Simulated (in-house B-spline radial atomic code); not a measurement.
Orbital energies and mean radii along the 115-electron series, configuration 1s2 2s2 2p6 3s2 3p6 3d10 4s2 4p6 4d10 4f14 5s2 5p6 5d10 5f14 6s2 6p6 6d10 7s2 7p1/2(2) 7p3/2(1). The effective charge is n√(-2ε), a non-relativistic measure. Computed with a radial B-spline atomic code at the basis-set limit: Dirac-Hartree-Fock, jj configuration that fills j = l - 1/2 first, finite nuclei.

For ions that NIST doesn't list, the configuration is carried over from the isoelectronic series.

```tsv
ion	Z	energy of 5f5/2 (Eh)	mean radius of 5f5/2 (bohr)	energy of 7p3/2 (Eh)	mean radius of 7p3/2 (bohr)	energy of 5f7/2 (Eh)	mean radius of 5f7/2 (bohr)	energy of 7p1/2 (Eh)	mean radius of 7p1/2 (bohr)	effective charge of 5f5/2
Mc	115	-4.798	0.6503	-0.18142	3.9028	-4.4955	0.66515	-0.42125	2.5285	15.489
Lv+	116	-5.6295	0.6349	-0.47246	3.1455	-5.3052	0.64934	-0.78621	2.2865	16.777
Ts2+	117	-6.5406	0.62031	-0.81166	2.7793	-6.1934	0.63438	-1.2098	2.1078	18.084
Og3+	118	-7.5174	0.60646	-1.191	2.5364	-7.1463	0.6202	-1.6813	1.967	19.387
```

(1) How does the screening of 5f5/2 change?

Answers

(1) Z less the effective charge goes from 99.51 at Z = 115 to 98.61 at Z = 118.

Time and hardware: 4 timed runs behind this took 1.7 to 3 s of wall time each, on one thread (processor not recorded).
